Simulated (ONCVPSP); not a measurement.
## plutonium (Pu) ONCV: all-electron and pseudo phase curves

```
Element                 : plutonium (Pu)
Generator               : ONCVPSP 4.0.1
Type                    : optimised norm-conserving Vanderbilt (ONCV)
Functional              : PBE
Relativity              : scalar-relativistic
Frozen core             : [Xe] 4f14 5d10
Valence charge          : 16
Reference configuration : 5f5 6s2 6p6 6d1 7s2
Partial waves           : 6s+7s: rc 2.60 bohr, ncon 4, nbas 7, qcut 3.5 1/bohr, 3 projectors, debl 1.5 Ha; 6p: rc 2.45 bohr, ncon 4, nbas 8, qcut 6 1/bohr, 2 projectors, debl 3.6 Ha; 6d: rc 4.00 bohr, ncon 5, nbas 9, qcut 3.6 1/bohr, 2 projectors, debl 0.9 Ha; 5f: rc 1.85 bohr, ncon 4, nbas 8, qcut 9.4 1/bohr, local
Local potential         : the f channel
Core correction         : Teter function, fcfact 5.75, rcfact 1.2
```

The phase is arctan(r·R′/R) of the radial function R(r), unwrapped; energies in Ha, scanned from -3 to 5 Ha. A pole is an energy at which the radial function vanishes at the test radius. The pseudo phase is shifted by a multiple of π to meet the all-electron one at the reference energy, and phase errors are pseudo minus all-electron; the curves can meet again beyond the range given. Levels narrower than the energy grid can be missing from the lists of poles. Where the grid stepped over a known ghost or core level, its pole and its step of π were put in at the level’s energy.

**Question.** For each channel, where are the poles, and over which energies does the pseudopotential scatter like the atom?

**Answer.**

```csv
channel,radius (bohr),reference energy (Ha),"poles, all-electron","poles, pseudo",unbroken range about the reference energy with phases within 0.05 rad,phase error 1 Ha above the reference energy (rad)
s,2.63,-0.16,"-1.84, 2.06","-1.84, -0.27, 2.06",-0.3 to 4.2,+0.000
p,2.48,-0.91,"-0.55, 4.00","-0.55, 3.60, 4.04",below 3.6,-0.001
d,4.05,-0.08,"0.05, 1.44, 3.70","-0.36, 0.05, 1.45, 3.90",-0.4 to 2.2,+0.000
f,1.87,-0.19,0.28,0.31,-0.6 to 0.9,+0.042
```

Note: ghosts flagged at negative energy: s at -7.4 eV, d at -9.8 eV; GHOST(+) flagged for p at 98.8 eV. A true bound ghost makes a file unfit for plane-wave use.

Phases in the f channel:

```
E (Ha)  all-electron  pseudo
 -2.98         1.292   1.300
 -2.76         1.277   1.286
 -2.54         1.260   1.270
 -2.32         1.239   1.250
 -2.10         1.213   1.226
 -1.88         1.180   1.196
 -1.66         1.136   1.155
 -1.44         1.074   1.098
 -1.22         0.981   1.011
 -1.00         0.819   0.861
 -0.78         0.493   0.549
 -0.56        -0.188  -0.140
 -0.34        -0.920  -0.914
 -0.12        -1.291  -1.291
  0.10        -1.477  -1.470
  0.32        -1.591  -1.575
  0.54        -1.674  -1.648
  0.76        -1.745  -1.707
  0.98        -1.814  -1.758
  1.20        -1.888  -1.808
  1.42        -1.977  -1.861
  1.64        -2.093  -1.920
  1.86        -2.259  -1.991
  2.08        -2.512  -2.081
  2.30        -2.893  -2.202
  2.52        -3.359  -2.372
  2.74        -3.759  -2.619
  2.96        -4.026  -2.960
  3.18        -4.197  -3.353
  3.40        -4.311  -3.699
  3.62        -4.392  -3.951
  3.84        -4.452  -4.124
  4.06        -4.498  -4.244
  4.28        -4.535  -4.330
  4.50        -4.565  -4.395
  4.72        -4.591  -4.446
  4.94        -4.613  -4.486
```

The phases are scanned on a grid, which can step over a narrow ghost, so a range of agreement may be shorter than given.

Timing: the ONCVPSP run behind this took 7.2 s of wall time on one thread (processor not recorded).
